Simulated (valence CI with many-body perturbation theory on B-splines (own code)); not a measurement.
## Energy levels of Ac⁷⁵⁺

Calculated by relativistic CI+MBPT: four valence electrons over a frozen Dirac-Fock core [Ne], a basis of 11 s, 11 p, 10 d, 8 f, 5 g, 2 h functions for each j, with the one-electron correlation potential Σ1 (screened to all orders), the two-electron term Σ2, the three-electron term Σ3, Breit, model QED; selected single and double excitations, second order for the rest, scaled by the run's own slope (own B-spline code, finite nucleus).

No measured spectrum was set against this ion. As an estimate, large intervals hold to a few tenths of a per cent, small ones and those within an open d or f shell to about a per cent. Among the levels kept, up to 590 cm⁻¹ of a level comes from second order outside the variational space, and about a tenth of that is noise between levels of different J, which matters for small intervals.

Levels 1 to 45 of 165, with energies above the lowest level, (3s^2 3p1/2^2) J=0. "Leading %" is the weight of the configuration and term that name the level; weights of strongly mixed levels are sums over their largest components and can fall short. In the jj column 3d3/2^4 stands for four electrons in 3d with j = 3/2. Lifetimes count E1, E2, E3, M1 and M2 decay at the calculated energies, and are blank where another channel may lead or the interval is too uncertain; long ones can be off by a factor of two.

```tsv
No.	Configuration	Term	J	E (Ry)	Leading %	Lifetime	g	Leading jj
1	3s2 3p2	3P	0	0.00	68			3s^2 3p1/2^2 (100 %)
2	3s2 3p2	3P	1	63.93	100	253 ps	1.483	3s^2 3p1/2 3p3/2 (100 %)
3	3s2 3p2	1D	2	64.75	66	6.11 ns	1.149	3s^2 3p1/2 3p3/2 (100 %)
4	3s 3p3	3P°	2	80.91	48	20.2 ps	1.491	3s 3p1/2^2 3p3/2 (98 %)
5	3s 3p3	3D°	1	83.20	24	334 fs	1.042	3s 3p1/2^2 3p3/2 (76 %)
6	3s2 3p 3d	3F°	2	84.37	74	55.4 ps	0.749	3s^2 3p1/2 3d3/2 (99 %)
7	3s2 3p 3d	3D°	1	88.88	39	40.0 fs	0.894	3s^2 3p1/2 3d3/2 (76 %)
8	3s2 3p 3d	3P°	2	100.27	47	1.18 ps	1.273	3s^2 3p1/2 3d5/2 (98 %)
9	3s2 3p 3d	3F°	3	100.46	48	1.59 ps	1.093	3s^2 3p1/2 3d5/2 (100 %)
10	3s 3p2 3d	3D	1	101.78	47	10.5 ps	0.457	3s 3p1/2^2 3d3/2 (100 %)
11	3s 3p2 3d	3D	2	102.50	30	10.8 ps	1.100	3s 3p1/2^2 3d3/2 (99 %)
12	3s 3p2 3d	3D	3	117.25	38	1.49 ps	1.326	3s 3p1/2^2 3d5/2 (99 %)
13	3s 3p2 3d	3D	2	118.57	26	1.39 ps	1.031	3s 3p1/2^2 3d5/2 (99 %)
14	3s2 3p2	3P	2	129.40	65	52.7 ps	1.309	3s^2 3p3/2^2 (99 %)
15	3s2 3p2	1S	0	131.28	67	70.0 ps		3s^2 3p3/2^2 (99 %)
16	3s 3p3	3D°	2	143.78	49	384 fs	1.519	3s 3p1/2 3p3/2^2 (95 %)
17	3s 3p3	3D°	3	145.61	95	543 fs	1.304	3s 3p1/2 3p3/2^2 (95 %)
18	3s 3p3	3P°	0	146.48	82	329 fs		3s 3p1/2 3p3/2^2 (82 %)
19	3s 3p3	1D°	2	147.74	50	165 fs	1.090	3s 3p1/2 3p3/2^2 (64 %)
20	3s 3p3	3P°	1	147.94	28	205 fs	1.251	3s 3p1/2 3p3/2^2 (75 %)
21	3s 3p3	3P°	1	149.14	32	58.9 fs	1.321	3s 3p1/2 3p3/2^2 (98 %)
22	3s2 3p 3d	3F°	3	151.79	48	91.0 fs	1.065	3s^2 3p3/2 3d3/2 (95 %)
23	3s2 3p 3d	3P°	1	152.59	41	45.7 fs	1.117	3s^2 3p3/2 3d3/2 (76 %)
24	3s2 3p 3d	3P°	0	152.65	81	57.4 fs		3s^2 3p3/2 3d3/2 (81 %)
25	3s2 3p 3d	3D°	2	152.67	34	36.6 fs	1.050	3s^2 3p3/2 3d3/2 (61 %)
26	3s 3p2 3d	5F	2	163.07	32	1.25 ps	1.114	3s 3p1/2 3p3/2 3d3/2 (83 %)
27	3s 3p2 3d	5D	0	163.57	77	5.54 ps		3s 3p1/2 3p3/2 3d3/2 (96 %)
28	3s2 3p 3d	3F°	4	163.59	99	140 ps	1.231	3s^2 3p3/2 3d5/2 (99 %)
29	3s 3p2 3d	5D	1	163.78	49	3.01 ps	1.101	3s 3p1/2 3p3/2 3d3/2 (100 %)
30	3s 3p2 3d	5F	3	164.32	41	2.70 ps	1.110	3s 3p1/2 3p3/2 3d3/2 (99 %)
31	3s2 3p 3d	1D°	2	164.59	43	1.76 ps	1.208	3s^2 3p3/2 3d5/2 (98 %)
32	3p4	3P	2	165.43	35	190 fs	1.225	3p1/2^2 3p3/2^2 (53 %)
33	3s 3p2 3d	3G	4	165.96	32	13.5 ps	1.132	3s 3p1/2 3p3/2 3d3/2 (98 %)
34	3s2 3p 3d	3D°	3	166.45	65	692 fs	1.205	3s^2 3p3/2 3d5/2 (97 %)
35	3p4	1S	0	166.84	43	160 fs		3p1/2^2 3p3/2^2 (65 %)
36	3s 3p2 3d	3F	2	167.17	52	162 fs	0.905	3s 3p1/2 3p3/2 3d3/2 (86 %)
37	3s2 3p 3d	1P°	1	167.48	62	941 fs	1.069	3s^2 3p3/2 3d5/2 (98 %)
38	3s 3p2 3d	3D	3	167.95	31	83.3 fs	1.191	3s 3p1/2 3p3/2 3d3/2 (98 %)
39	3s 3p2 3d	3P	1	168.38	29	78.3 fs	1.579	3s 3p1/2 3p3/2 3d3/2 (99 %)
40	3s 3p2 3d	3G	3	168.69	38	74.9 fs	0.981	3s 3p1/2 3p3/2 3d3/2 (99 %)
41	3s 3p2 3d	3D	1	168.81	47	66.1 fs	0.842	3s 3p1/2 3p3/2 3d3/2 (99 %)
42	3s 3p2 3d	3D	2	168.85	21	51.1 fs	1.308	3s 3p1/2 3p3/2 3d3/2 (82 %)
43	3s 3p2 3d	3F	2	171.20	22	40.7 fs	0.966	3s 3p1/2 3p3/2 3d3/2 (63 %)
44	3s 3p2 3d	3D	1	171.41	39	37.2 fs	0.983	3s 3p1/2 3p3/2 3d3/2 (98 %)
45	3s 3p2 3d	3P	0	171.74	39	47.8 fs		3s 3p1/2 3p3/2 3d3/2 (43 %)
```

The ionisation energy to 3s2 3p 2P°_1/2 of the next ion comes out as 10485 eV (NIST: 10480 ± 100 eV (theoretical)). All 165 levels together are meant to be complete up to 261.42 Ry.

The run behind this took 2.2 min on one thread of Intel Xeon Platinum 8488C (Sapphire Rapids). The host was shared with other jobs, which can slow a run.
